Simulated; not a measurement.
Reactions of CH₅BO₂S, SMILES `COB(O)S`.

Program: an electronic-structure code. Geometries: PBE0-D4/def2-TZVP. ΔE: electronic, gas phase. CBS: MP2 limit from def2 TZ/QZ plus the TZ coupled-cluster correction, frozen cores. Small cases extrapolate CCSD(T) itself. Functionals use def2-TZVPP. No spin–orbit coupling; open shells (•) take unrestricted orbitals. One conformer a species, not always the lowest.

| reaction | CCSD(T)/CBS(def2) (kJ/mol) |
| --- | --- |
| `COB(O)S` + H₂O → `OB(O)S` + CH₃OH | 14 |
| `COB(O)S` + silanol → `COB(O)O[SiH3]` + H₂S | ? |
| `COB(O)S` + NH₃ → `COB(N)S` + H₂O | 29 |
| `COB(O)S` + `O=CO` → `O=COB(O)S` + CH₃OH | 23 |
| `COB(O)S` → `CO[B]S`• + `[OH]`• | 625 |
| `COB(O)S` + HCl → `COB(O)Cl` + H₂S | -23 |
| `COB(O)S` + NH₃ → `COB(N)O` + H₂S | ? |

Problem. Fill in the missing values. (Estimate.)

Solution. The calculation gave: `COB(O)S` + silanol → `COB(O)O[SiH3]` + H₂S: -54.8 kJ/mol; `COB(O)S` + NH₃ → `COB(N)O` + H₂S: -28.4 kJ/mol.

Largest T1 diagnostic: 0.016, for `O=CO`.

Extrapolated directly: `COB(O)S` → `CO[B]S`• + `[OH]`•; `COB(O)S` + HCl → `COB(O)Cl` + H₂S.

Wall times of runs on species here: PBE0-D4/def2-TZVP vibrational analysis (12 runs), 0.8 s to 2.3 min each. They ran on 2 to 4 threads of various AMD EPYC and Arm Neoverse processors (where recorded). Some shared hosts; development build.
